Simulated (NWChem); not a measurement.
```
              SMILES    formula       geometry optimised at
-  -----------------  ---------  --------------------------
A    OC([SiH](F)F)=O  CH2F2O2Si  B3LYP/6-31G* (spherical d)
B    F[SiH2]S[SiH2]F   Si2H4SF2               PBE0/def2-SVP
C           O=CSCC#C     C4H4OS               PBE0/def2-SVP
D  [SiH3]/C=C/[SiH3]    C2H8Si2               PBE0/def2-SVP
```

Rank by dipole moment, lowest first, as NWChem gives it at PBE0/3-21G. Flexible species stand in one conformer each, which need not be the lowest.

D (0.00 D), B (1.23 D), A (2.87 D), C (3.38 D)
